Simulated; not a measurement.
Th+, configuration [Rn] 6d0.75 7s2 7d0.25 (fractional occupations, a model configuration). Calculated with a radial shooting solver on a logarithmic mesh with Libxc functionals: Dirac Kohn-Sham, PBE, spin-unpolarised, spherical densities, point nucleus; open shells are shared between the two j in proportion to 2j + 1.

Unscreened Slater integrals over Kohn-Sham orbitals (cm^-1). Large and small components are both included. Empty in this configuration: 7p1/2.

integral,value
"F0(7d5/2,7d5/2)",24073
"F2(7d5/2,7d5/2)",13030
"F4(7d5/2,7d5/2)",8836.9
"F0(7d5/2,7d3/2)",24401
"F2(7d5/2,7d3/2)",13189
"G2(7d5/2,7d3/2)",13165
"G4(7d5/2,7d3/2)",8923.7
"F0(7d5/2,6d5/2)",30684
"F2(7d5/2,6d5/2)",7104.2
"F4(7d5/2,6d5/2)",3176.2
"G0(7d5/2,6d5/2)",1617.5
"G2(7d5/2,6d5/2)",2124.4
"G4(7d5/2,6d5/2)",1757.0
"F0(7d5/2,7s1/2)",29785
"G2(7d5/2,7s1/2)",2215.6
"F0(7d5/2,7p1/2)",29042
"G3(7d5/2,7p1/2)",4211.0
"F0(7d3/2,7d3/2)",24748
"F2(7d3/2,7d3/2)",13385
"F0(7d3/2,6d5/2)",31446
"F2(7d3/2,6d5/2)",7473.6
"G2(7d3/2,6d5/2)",2147.0
"G4(7d3/2,6d5/2)",1795.3
"F0(7d3/2,7s1/2)",30524
"G2(7d3/2,7s1/2)",2666.6
"F0(7d3/2,7p1/2)",29739
"G1(7d3/2,7p1/2)",7022.9
"F0(6d5/2,6d5/2)",69360
"F2(6d5/2,6d5/2)",36855
"F4(6d5/2,6d5/2)",24601
"F0(6d5/2,7s1/2)",59308
"G2(6d5/2,7s1/2)",22507
"F0(6d5/2,7p1/2)",52009
"G3(6d5/2,7p1/2)",12186
"F0(7s1/2,7s1/2)",53802
"F0(7s1/2,7p1/2)",48576
"G1(7s1/2,7p1/2)",31563
"F0(7p1/2,7p1/2)",44902

Run time: the run behind this needed 0.32 s on one thread (processor not recorded).
